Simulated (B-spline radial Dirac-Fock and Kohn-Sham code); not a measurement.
# Two-hole binding energies of Md³⁺

System: mendelevium as Md³⁺, [Rn] 5f11 7p1 (not the ground configuration).

Calculated with a radial atomic solver, using ΔSCF Dirac-Fock with Breit, self-energy and vacuum polarisation, finite nucleus, configuration average. U is the two-hole binding energy less the two single-hole energies, the effective repulsion of the holes after relaxation. Each two-hole energy is an average over J within one jj subconfiguration.

```csv
holes,E(a) (eV),E(b) (eV),E(ab) (eV),U (eV)
1s⁻¹ 2p1/2⁻¹,145569.9,27486.8,?,?
2p3/2⁻²,21404.4,21404.4,43160.2,351.4
2p1/2⁻¹ 3s⁻¹,27486.8,7496.1,35141.4,158.6
2s⁻¹ 3d3/2⁻¹,28446.1,4941.1,33546.1,158.9
2s⁻¹ 3d5/2⁻¹,28446.1,4668.4,33262.8,148.3
2p3/2⁻¹ 3s⁻¹,21404.4,7496.1,29049.7,149.1
2p3/2⁻¹ 3d3/2⁻¹,21404.4,4941.1,26505.4,159.9
3p1/2⁻¹ 3p3/2⁻¹,7058.5,5612.2,12772.9,102.2
3p3/2⁻²,5612.2,5612.2,11320.9,96.5
3d3/2⁻¹ 3d5/2⁻¹,4941.1,4668.4,9725.4,115.9
4d3/2⁻²,1159.2,1159.2,2360.9,42.4
4d5/2⁻²,1089.0,1089.0,2219.4,41.3
5p3/2⁻²,335.9,335.9,694.7,23.0
5d5/2⁻²,192.5,192.5,406.4,21.4
```

Task: Give the missing two-hole energy and U.

Result: E(ab) = 173828.1 eV and U = 771.5 eV.
